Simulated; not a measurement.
Species: Bk II. Configuration: [Rn] 5f9 7s1.

Method: scalar-relativistic Kohn-Sham, LDA (Slater exchange, Perdew-Zunger correlation), spin-polarised, spherical densities, finite nucleus; open shells are filled with parallel spins first (spin-orbit coupling, left out, can overturn this in heavy ions); Fermi nuclear charge, rms radius 5.82 fm (estimated from 0.836 A^(1/3) + 0.57 fm); computed with a radial shooting solver on a logarithmic mesh with Libxc functionals.

Energy parts (Ry):
part                        energy
total                  -64064.9912
kinetic                 77017.2976
electron-nucleus      -163712.3184
Hartree                 23638.9518
exchange-correlation    -1008.9223

Orbitals (lengths in bohr, moments of r in powers of bohr; r(max) is where P^2 peaks):
| orbital | occ. | eigenvalue (Ry) | r(max) | <r^2> |
|---|---|---|---|---|
| 1s up | 1 | -9699.538 | 0.007367 | 0.0002250 |
| 1s down | 1 | -9699.538 | 0.007367 | 0.0002250 |
| 2s up | 1 | -1851.899 | 0.04447 | 0.003336 |
| 2s down | 1 | -1851.896 | 0.04447 | 0.003336 |
| 2p up | 3 | -1509.847 | 0.03858 | 0.003070 |
| 2p down | 3 | -1509.844 | 0.03858 | 0.003070 |
| 3s up | 1 | -475.7779 | 0.1263 | 0.02139 |
| 3s down | 1 | -475.7355 | 0.1263 | 0.02138 |
| 3p up | 3 | -381.9830 | 0.1304 | 0.02342 |
| 3p down | 3 | -381.9388 | 0.1304 | 0.02342 |
| 3d up | 5 | -306.8307 | 0.1068 | 0.01959 |
| 3d down | 5 | -306.7947 | 0.1068 | 0.01959 |
| 4s up | 1 | -125.1466 | 0.2804 | 0.09757 |
| 4s down | 1 | -125.1150 | 0.2804 | 0.09757 |
| 4p up | 3 | -94.55715 | 0.3023 | 0.1155 |
| 4p down | 3 | -94.52777 | 0.3023 | 0.1155 |
| 4d up | 5 | -65.98744 | 0.3048 | 0.1252 |
| 4d down | 5 | -65.95514 | 0.3048 | 0.1251 |
| 4f up | 7 | -36.52968 | 0.2616 | 0.1204 |
| 4f down | 7 | -36.48492 | 0.2617 | 0.1203 |
| 5s up | 1 | -28.81514 | 0.5742 | 0.4042 |
| 5s down | 1 | -28.68040 | 0.5736 | 0.4030 |
| 5p up | 3 | -19.08924 | 0.6409 | 0.5190 |
| 5p down | 3 | -18.92223 | 0.6401 | 0.5173 |
| 5d up | 5 | -9.47985 | 0.7181 | 0.7088 |
| 5d down | 5 | -9.28662 | 0.7167 | 0.7069 |
| 5f up | 7 | -0.83135 | 0.8986 | 1.880 |
| 5f down | 2 | -0.64582 | 0.8984 | 2.022 |
| 6s up | 1 | -4.56429 | 1.210 | 1.965 |
| 6s down | 1 | -4.38694 | 1.213 | 1.990 |
| 6p up | 3 | -2.29860 | 1.466 | 3.170 |
| 6p down | 3 | -2.16337 | 1.477 | 3.240 |
| 7s up | 1 | -0.72759 | 3.116 | 14.09 |
| 7s down | 0 | -0.65381 | 3.152 | 14.84 |

The highest occupied level is 5f down at -8.787 eV. The configuration is held as typed, so some empty levels lie below it. The density falls to 0.001 e/bohr^3 at r = 4.43 bohr. For comparison, the ionisation energy in NIST's Atomic Spectra Database is 11.9 eV (semi-empirical). In exact Kohn-Sham theory the highest level is minus the ionisation energy, but local and semilocal functionals leave it too shallow, through self-interaction and a potential that decays too fast; potentials with the right tail come closer. The spin density at the nucleus is 250.4 e/bohr^3 (1s 0.8, 2s -3.2, 3s -14.2, 4s 10.3, 5s -54.3, 6s 43.9, 7s 267.0). The electron density at the nucleus is 1.05e+07 e/bohr^3 (large components only).

Timing: the run behind this needed 0.35 s of wall time on one thread (processor not recorded).
